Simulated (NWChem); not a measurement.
```csv
,SMILES,formula,geometry optimised at
A,[Cl][Cr]([Cl])(=[O])=[S],CrSOCl2,PBE0/def2-SVP
B,[Mg]([Cl])[CH3],CH3ClMg,PBE-D3(BJ)/def2-SVP
C,C[O][InH][Cl],CH4ClInO,PBE0/def2-SVP
D,CNBF,CH5BFN,B3LYP/6-31G* (spherical d)
```

**Question.** Rank by dipole moment, lowest first, as NWChem gives it at BP86/def2-SVP; def2 core potentials past Kr. Flexible species stand in one conformer each, which need not be the lowest.

**Answer.** A (0.68 D), B (2.12 D), D (2.52 D), C (3.01 D)
